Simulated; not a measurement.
Species: the neon ion Ne1.5+. Configuration: [He] 2s2 2p(up 2.5, down 2) (fractional occupations, a model configuration).

All-electron calculation, scalar-relativistic Kohn-Sham, PBE, spin-polarised, spherical densities, finite nucleus; Fermi nuclear charge, rms radius 3.0055 fm. Program: a radial shooting solver on a logarithmic mesh with Libxc functionals.

Energy parts (hartree):
total: -127.50109
kinetic: 127.51808
electron-nucleus: -298.58627
Hartree: 55.05963
exchange-correlation: -11.49253

Orbitals (lengths in bohr, moments of r in powers of bohr; <r^-3> diverges for s and p1/2):
\begin{tabular}{lrrrr}
orbital & occ. & eigenvalue (hartree) & <r^2> & <r^-3> \\ \hline
1s up & 1 & -31.86138 & 0.03365 & - \\
1s down & 1 & -31.84414 & 0.03362 & - \\
2s up & 1 & -2.46350 & 0.8576 & - \\
2s down & 1 & -2.42422 & 0.8656 & - \\
2p up & 2.5 & -1.60439 & 0.9052 & 13.78 \\
2p down & 2 & -1.56402 & 0.9224 & 13.61 \\
\end{tabular}

The highest occupied level is 2p down at -42.559 eV. The density falls to 0.001 e/bohr^3 at r = 2.50 bohr.

Time and hardware: the calculation behind this took 0.08 s of wall time on one thread (processor not recorded).
